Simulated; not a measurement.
Starting geometry of a relaxation: Al2(mu-H)2(OH)4, all coordinates scaled by 0.88.

```xyz
12

Al     1.1158    -0.0823    -0.0213
Al    -1.1201     0.0816     0.0320
H     -0.0689     1.0899     0.0346
O      1.7844     0.0019     1.2509
H      2.1173     0.0726     2.0096
O      1.7035     0.0065    -1.3332
H      1.9456     0.0113    -2.1271
H      0.0650    -1.0882     0.0037
O     -1.7393    -0.0414     1.3256
H     -1.9891    -0.0999     2.1161
O     -1.7629     0.0296    -1.2558
H     -2.0512     0.0185    -2.0353
```
Charge 0, spin multiplicity 1.

Does this structure survive relaxation with PBE0-D3(BJ)/def2-TZVP, restricted, and what comes out?

After 16 energy evaluations the energy has fallen by 8.01 eV and it keeps the bonding that the shown geometry already has, with both hydrides bridging the two Al atoms (4 Al–H, 4 Al–O and 4 H–O bonds). The end point (D2): minimum.

Final geometry:
```xyz
12

Al     1.2845     0.0071    -0.0310
Al    -1.2845    -0.0122     0.0304
H     -0.0086     1.1718     0.0101
O      2.1452     0.0707     1.4184
H      1.8906     0.5665     2.1923
O      2.0817    -0.0456    -1.5166
H      1.7863    -0.5260    -2.2858
H      0.0086    -1.1764    -0.0128
O     -2.0774    -0.1054     1.5164
H     -1.7736    -0.5971     2.2751
O     -2.1495     0.0669    -1.4156
H     -1.9032     0.5797    -2.1811
```

Another start of this set ends 0.099 eV lower at this level (same bonds; that end against this one: another conformation, H–O–Al–O torsions 15/176° against 143/145°; Ci). Bonds are judged by distance (1.2 times the sum of covalent radii, 1.32 for bridging hydrogen, 1.5 where pieces are held stiffly; atoms across a flat four-ring of two O, N, S or halogen bridges, and doubly bridged s-block atoms, are not joined).
